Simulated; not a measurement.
Si+, configuration [Ne] 3s2 3p1 (the NIST ground configuration). Calculated with a radial shooting solver on a logarithmic mesh with Libxc functionals: scalar-relativistic Kohn-Sham, SCAN, spin-unpolarised, spherical densities, finite nucleus; meta-GGA in the generalised Kohn-Sham scheme; Fermi nuclear charge, rms radius 3.1224 fm.

Local quantities along the radius. ELF = 1/(1 + alpha^2) is the electron localisation function; alpha = (tau - tau_W)/tau_unif compares the Pauli kinetic energy density with that of the uniform gas. tau is taken from the large components.

r (bohr),ELF,alpha
0.004042,1.000,0.008825
0.005179,1.000,0.009122
0.006637,1.000,0.009568
0.008505,1.000,0.01022
0.01081,1.000,0.01111
0.01385,1.000,0.01244
0.01775,1.000,0.01442
0.02257,1.000,0.01734
0.02892,1.000,0.02215
0.03706,0.999,0.03037
0.0475,0.998,0.04554
0.06038,0.994,0.07499
0.07737,0.980,0.1432
0.09915,0.910,0.3151
0.1271,0.635,0.7576
0.1615,0.286,1.580
0.207,0.213,1.923
0.2652,0.420,1.174
0.3399,0.727,0.6124
0.4321,0.848,0.4232
0.5537,0.865,0.3955
0.7096,0.772,0.5442
0.902,0.363,1.324
1.156,0.073,3.560
1.481,0.293,1.552
1.898,0.829,0.4539
2.413,0.873,0.3819
3.092,0.721,0.6226
3.963,0.302,1.519
5.078,0.031,5.616
6.455,0.002,24.59
8.272,0.000,155.8

On this mesh the ELF has minima near r = 0.18, 1.2 bohr, which separate the shells, and maxima near 0.49 (0.87), 2.1 (0.88).

Time and hardware: the run behind this needed 0.13 s of wall time on one thread (processor not recorded).
